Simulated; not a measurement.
# From CH3I to C4H9I: predicting a member

On one C centre that keeps I, n of the H ligands are replaced by CH3. The dipole moment y in D at wB97M-V/def2-TZVPP. Shapes, held fixed at every level: PBE0-D4/def2-TZVP. Programs: an electronic-structure code.

```
molecule  n  y (D)
    CH3I  0   1.67
   C2H5I  1   1.99
   C3H7I  2      ?
   C4H9I  3   2.31
```

Q: Fit y = c + s·n to the known rows and predict C3H7I.

A: 
1. Means of the 3 rows: n = 1.33333, y = 1.990.
2. Σ(Δn)² = 4.6667, Σ(Δn·Δy) = 0.96, so the slope is 0.96/4.6667 = 0.20571.
3. Intercept: 1.990 − (0.20571) × 1.33333 = 1.716. The largest residual of the fit is 0.068.
4. C3H7I: 1.716 + (0.20571) × 2 = 2.13 D.

The run gave 2.18 D, so the prediction is off by -0.05 D, within the scatter of the fit. The steps per swap are uneven (+0.32, +0.19, +0.13), so a line is a poor model. Dipoles add as vectors. Other levels give for C3H7I: PBE-D4/def2-TZVPP 2.16; r2SCAN-D4/def2-TZVPP 2.32 D. For atoms past krypton def2 sets carry core potentials with scalar relativity.

Cost: 12 timed runs behind this (inputs of 5 to 14 atoms) took 0.65 to 9 s of wall time each (median 3.3 s), on 2 to 4 threads of various AMD EPYC and Arm Neoverse processors, plus one NVIDIA H100 GPU for 3 of the runs. The hosts and some GPUs were shared, and the program was a development build.
